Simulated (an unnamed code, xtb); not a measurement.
**Two isomers of C3H10BOP**

Structure a: `CC(C)OBP`, a singlet. Structure b: `CCB(P)OC`, a singlet. Both are isolated molecules in the gas phase, relaxed with B3LYP-D3(BJ)/def2-SVP, each in the lowest conformer that the search found.

a (Å):

```tsv
atom	x (Å)	y (Å)	z (Å)
C	-0.7690	1.8719	-1.5367
C	-1.3051	0.7920	-0.6077
C	-2.6690	1.1293	-0.0233
B	-0.7068	-1.5325	-1.1031
O	-1.4273	-0.4286	-1.3565
P	-0.8396	-3.0450	-2.2899
H	0.2171	1.5891	-1.9353
H	-1.4548	2.0210	-2.3855
H	-0.6655	2.8270	-0.9989
H	-0.5839	0.6198	0.2116
H	-3.0202	0.3229	0.6381
H	-2.6183	2.0610	0.5610
H	-3.4083	1.2616	-0.8290
H	0.1004	-1.5486	-0.1960
H	-2.2425	-3.0006	-2.5388
H	-0.8852	-4.0529	-1.2828
```

b (Å):

```xyz
16

C    -0.1629    2.4674    0.8297
C     0.1464    1.4829    1.9746
C     1.4128   -1.9078    0.6261
B     0.1083   -0.0140    1.4748
O     1.2818   -0.5891    1.1192
P    -1.5597   -1.0245    1.4647
H    -1.1612    2.2846    0.3987
H    -0.1388    3.5136    1.1749
H     0.5700    2.3720    0.0120
H    -0.5815    1.6370    2.7908
H     1.1469    1.7001    2.3877
H    -2.4208    0.0678    1.1587
H    -1.5008   -1.5390    0.1351
H     2.4773   -2.1817    0.6529
H     1.0568   -1.9764   -0.4156
H     0.8452   -2.6284    1.2399
```

Question: Which of the two would you expect CCSD(T)/def2-SVP + ΔMP2/def2-TZVPP electronic energies to favour?

Answer: Not settled: CCSD(T)/def2-SVP + ΔMP2/def2-TZVPP gives E(b) − E(a) = −0.061 eV, but this leans on the basis-set step: CCSD(T) alone gives −0.018 eV.

Level by level:

```
                             level               geometry  E(b) − E(a) (eV)  departure from the last row (eV)  job, with rough time for the two
                          GFN2-xTB               GFN2-xTB              +0.468                            +0.530                      optimisation
                         HF/STO-3G               GFN2-xTB              +0.027                            +0.088              single point, 0.32 s
                r2SCAN-D4/def2-SVP               GFN2-xTB              −0.075                            −0.014               single point, 3.5 s
             B3LYP-D3(BJ)/def2-SVP  B3LYP-D3(BJ)/def2-SVP              −0.079                            −0.017                optimisation, 61 s
                       HF/def2-SVP  B3LYP-D3(BJ)/def2-SVP              −0.013                            +0.049           part of the CCSD(T) run
                      MP2/def2-SVP  B3LYP-D3(BJ)/def2-SVP              −0.032                            +0.030           part of the CCSD(T) run
                  CCSD(T)/def2-SVP  B3LYP-D3(BJ)/def2-SVP              −0.018                            +0.043                      single point
CCSD(T)/def2-SVP + ΔMP2/def2-TZVPP  B3LYP-D3(BJ)/def2-SVP              −0.061                                                  single point, 58 s
```

As drawn, b has 1 C–B, 1 C–H in place of 1 C–C, 1 B–H.

GFN2-xTB, HF/STO-3G put the two in the other order. HF/def2-SVP, CCSD(T)/def2-SVP find them nearly level. The largest departure from CCSD(T)/def2-SVP + ΔMP2/def2-TZVPP is that of GFN2-xTB, 0.530 eV. The last row adds to CCSD(T) the change of the MP2 difference between the two basis sets, here −0.043 eV.

With thermal terms from frequencies at re-optimised GFN2-xTB minima (ideal gas, soft modes damped towards free rotors, one conformer each, 298.15 K, 1 atm): on the last row, ΔE + ΔZPE = −0.032, ΔH = −0.026, ΔG = −0.041 eV.

The correlated steps freeze 10 core orbitals. Programs: unnamed code, xtb 6.7.1; the last row on 4 threads of Arm Neoverse V1 on a shared host.

Wall-clock times with 16 atoms in the input: unnamed code (10 runs), 0.16 to 43 s each. They ran on 4 threads of Arm Neoverse V1. The times give a sense of scale. The machines were shared, and the unnamed code was a development build.
